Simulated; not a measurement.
Ideal-gas functions of `C#C[SiH](Cl)Cl` at 298.15 K and 1 bar, from a frequency run at PBE0-D4/def2-TZVP.

Molar mass 125.03 g/mol, point group Cs (symmetry number 1), electronic degeneracy 1, moments of inertia 212.728, 227.778, 407.808 u Å². Harmonic wavenumbers (cm⁻¹, unscaled): 106, 143, 184, 332, 343, 514, 599, 674, 745, 746, 802, 813, 2172, 2290, 3464.

Use S(trans) = R[1.5 ln M + 2.5 ln T − 1.1517]; rotational temperatures θ = 24.2544 K / I; S(rot) = R[ln(√π/σ · √(T³/θAθBθC)) + 1.5]; for each mode x = 1.438777 ν̃/T, S = R[x/(eˣ − 1) − ln(1 − e⁻ˣ)] and H = RT x/(eˣ − 1); 1 cm⁻¹ = 0.0119627 kJ/mol; R = 8.31446 J/(mol·K).

By hand: the entropy, in J/(mol·K).

Translation 169.1. Rotation: θ = 0.114, 0.1065, 0.0595 K, giving 118.4. Vibration, mode by mode: 13.98, 11.56, 9.57, 5.23, 5.01, 2.61, 1.89, 1.42, 1.08, 1.07, 0.86, 0.82, 0.00, 0.00, 0.00, in all 55.1. Electronic 0.0. Sum 342.6 J/(mol·K).

By hand: H − E and G − E in kJ/mol, counted from the electronic energy.

Zero-point energy ½ × 13927 × 0.0119627 = 83.3; thermal vibration 9.3; translation, rotation and pV give 4 RT = 9.9. H − E = 102.5 kJ/mol, and G − E = 102.5 − 298.15 × 342.6/1000 = 0.4 kJ/mol.

Vibration gives 16 % of the entropy, 25.5 J/(mol·K) of it from the modes under 150 cm⁻¹: soft modes count most, and the harmonic formula is weakest for them.

Wall-clock times of runs on this molecule (7 atoms): PBE0-D4/def2-TZVP relaxation, 54 s; PBE0-D4/def2-TZVP vibrational analysis, 4.8 min. They ran on 2 threads (processor not recorded). The program was a development build.
